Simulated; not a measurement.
The cation of C2H2BF (`C#CBF`) at the neutral geometry.

```yaml
crystal:
  periodic: [false, false, false]
  atoms:
    - {symbol: C, position_ang: [-0.021086, 0.988413, -1.258543]}
    - {symbol: C, position_ang: [0.000911, 0.222444, -0.327203]}
    - {symbol: B, position_ang: [0.025997, -0.684578, 0.891793]}
    - {symbol: F, position_ang: [0.064888, -1.994444, 0.728964]}
    - {symbol: H, position_ang: [-0.040356, 1.658488, -2.087609]}
    - {symbol: H, position_ang: [0.011745, -0.254323, 2.006399]}
basis:
  gaussian: {orbitals: def2-TZVPP}
total_charge: 1
magnetization: {spin_polarized: true, initial_magnetization: 1}
correlation: {method: ccsd_t}
scf: {omitted_lower_state_checks: [cluster_reference]}
```

```sh
$ dft run in.yaml --threads 2 --pin off --events-out ev --progress --plain
```

It prints (some lines left out):

```
Functional definition: HF
  name "HF"
  cite "Fock, Z. Phys. 61, 126 (1930) doi:10.1007/BF01340294"
  parent pbe
  exchange = exact_x
  correlation = 0
these checks for a lower state are left out or cut short: cluster_reference
942 factors; integrals over basis functions are off by at most 1.5e-3 eV
mean field evaluation 1: about -5456.7749 eV, gradient 3.6e1 eV
mean field evaluation 2: about -5456.7816 eV, gradient 3.6e1 eV
mean field evaluation 4: about -5462.1481 eV, gradient 3.7e0 eV
mean field evaluation 8: about -5462.4817 eV, gradient 3.6e-1 eV
mean field evaluation 16: about -5462.4876 eV, gradient 1.7e-6 eV
mean field -5462.48763758 eV, -200.7427180740 hartree, gradient 1.7e-6 eV, S^2 0.760029; 6 other end points of the search recorded, 0 dependent functions left out
4 core orbitals not correlated: weight in the atoms' cores, before any rotation towards them, 1.000 or more for the frozen orbitals, at most 0.000 for the correlated occupied ones
reference -5462.48763758 eV, -200.7427180740 hartree; 10, 9 occupied and 138, 139 virtual orbitals, 942 factors
second order -15.62623082 eV of doubles, -0.00000000 eV of singles
cycle   1  -15.92752325 eV  change   -3.0e-1 eV  update   9.5e-2
cycle   2  -16.31443961 eV  change   -3.9e-1 eV  update   3.2e-2
cycle   3  -16.43576895 eV  change   -1.2e-1 eV  update   2.1e-2
cycle   4  -16.43576043 eV  change    8.5e-6 eV  update   9.0e-3
cycle   5  -16.43237436 eV  change    3.4e-3 eV  update   5.8e-3
cycle   6  -16.43548475 eV  change   -3.1e-3 eV  update   3.6e-3
cycle   7  -16.43666867 eV  change   -1.2e-3 eV  update   2.4e-3
cycle   8  -16.43657434 eV  change    9.4e-5 eV  update   1.6e-3
cycle   9  -16.43697549 eV  change   -4.0e-4 eV  update   9.4e-4
cycle  10  -16.43703567 eV  change   -6.0e-5 eV  update   5.4e-4
cycle  11  -16.43692004 eV  change    1.2e-4 eV  update   2.4e-4
cycle  12  -16.43713505 eV  change   -2.2e-4 eV  update   1.2e-4
cycle  13  -16.43716656 eV  change   -3.2e-5 eV  update   4.8e-5
cycle  14  -16.43718974 eV  change   -2.3e-5 eV  update   2.4e-5
cycle  15  -16.43720969 eV  change   -2.0e-5 eV  update   1.1e-5
perturbative correction -0.61644629 eV, -0.0226539832 hartree
Total energy: -5479.54129356 eV, -201.3694283718 hartree
Checks for a lower state left out: cluster_reference
```

Run time 59 s (2 threads of a server CPU on a shared host); peak host memory 2.6 GiB.
